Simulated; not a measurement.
C3H7NSe, SMILES `C=C([SeH])CN`. Charge 0, multiplicity 1. The geometry is a stationary point of PBE0-D4/def2-TZVP. It is one conformer, not always the lowest.

```xyz
12

C     1.801    0.230    0.671
C     0.477    0.136    0.632
Se   -0.608    0.932    1.981
C    -0.248   -0.659   -0.417
N    -1.321    0.102   -1.032
H     2.323    0.789    1.438
H     2.405   -0.274   -0.076
H    -1.782    0.947    1.094
H     0.505   -1.026   -1.130
H    -0.699   -1.534    0.062
H    -0.953    0.847   -1.610
H    -1.900   -0.489   -1.613
```

**Question.** What is the dipole moment at r2SCAN/def2-TZVPP? (Best estimate.)

**Answer.** Computed: 2.73 D, with components (-0.04, -1.02, -2.54) D in this frame, pointing from negative to positive charge.

**Question.** And with PBE, B3LYP, ωB97M-V? (Estimate.)

**Answer.** The program gave: PBE 2.64 D, B3LYP 2.62 D, ωB97M-V 2.63 D.

**Question.** Give the Mulliken charges with r2SCAN, ωB97M-V, PBE in def2-TZVPP. (Estimate.)

**Answer.** The calculation gave: 
```csv
atom,r2SCAN,ωB97M-V,PBE
C1,-0.21,-0.23,-0.23
C2,-0.04,-0.06,-0.02
Se3,-0.07,-0.06,-0.07
C4,0.07,-0.10,-0.05
N5,-0.37,-0.31,-0.34
H6,0.08,0.10,0.09
H7,0.07,0.09,0.08
H8,0.07,0.09,0.06
H9,0.04,0.10,0.08
H10,0.06,0.13,0.10
H11,0.15,0.12,0.15
H12,0.14,0.11,0.14
```

B3LYP here is the variant with VWN-RPA as its local correlation; programs differ in this.

Wall-clock times of runs on this molecule (12 atoms): PBE0-D4/def2-TZVPP single point, 4.7 s; wB97M-V/def2-TZVPP single point, 18 s; PBE0-D4/def2-TZVP relaxation, 57 s. They ran on 4 threads of Arm Neoverse V1. The hosts were shared, so the times are rough. The program was a development build.
